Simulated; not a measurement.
Reactions of C3H9NSi, SMILES `C=NC[SiH2]C`.

Calculated with an electronic-structure code (gas phase, PBE0-D4/def2-TZVP geometries, no zero-point term in ΔE). CCSD(T)/CBS adds triple-zeta CCSD(T) − MP2 to the extrapolated MP2 energy (def2 sets, frozen cores). This one scheme is used for every species. Functionals use def2-TZVPP. Elements past krypton have def2 core potentials. For Sb, Te outer-core shells are correlated without core-valence functions, which leaves a few kJ/mol of doubt a bond. One conformer a species, not always the lowest.

| reaction | PBE-D4 (kJ/mol) |
| --- | --- |
| `C=NC[SiH2]C` + `C[NH][AlH2]` → `C[SiH2][N](C)[AlH2]` + `C=NC` | -50 |
| `C=NC[SiH2]C` + H–F → `C[SiH2]CF` + `C=N` | 52 |
| `C=NC[SiH2]C` + `O[SiH3]` → `C=NCO[SiH3]` + `C[SiH3]` | 58 |
| `C=NC[SiH2]C` + CH₄ → `C=NCC` + `C[SiH3]` | 40 |
| `C=NC[SiH2]C` + `CN[SiH3]` → `C[SiH2]N(C)[SiH3]` + `C=NC` | -55 |
| `C=NC[SiH2]C` + `[CH3][SbH2]` → `[CH3][SbH][CH3]` + `C=NC[SiH3]` | 26 |
| `C=NC[SiH2]C` + `C1=NC1` → `C[SiH2]C1C=N1` + `C=NC` | 2 |
| `C=NC[SiH2]C` + `O[SiH](F)[TeH]` → `C[Te][SiH](O)F` + `C=NC[SiH3]` | 43 |
| `C=NC[SiH2]C` + `BO` → `BOC[SiH2]C` + `C=N` | 46 |
| `C=NC[SiH2]C` + `[BH2][AlH][OH]` → `[BH2][AlH][O][SiH2]C` + `C=NC` | -104 |

Problem. Give the CCSD(T)/CBS values in the same order. (An estimate is asked.)

Solution. Computed: -60, 56, 61, 36, -66, 20, 0, 40, 44, -120 kJ/mol.

Largest T1 diagnostic: 0.014, for `BO`.

Wall-clock times of runs on species here: PBE0-D4/def2-TZVP vibrational analysis (21 runs), 1.2 s to 3.7 min each. They ran on 2 to 4 threads of various AMD EPYC and Arm Neoverse processors (where recorded), plus one NVIDIA H100 GPU for one of the runs. Some shared hosts and GPUs; development build.
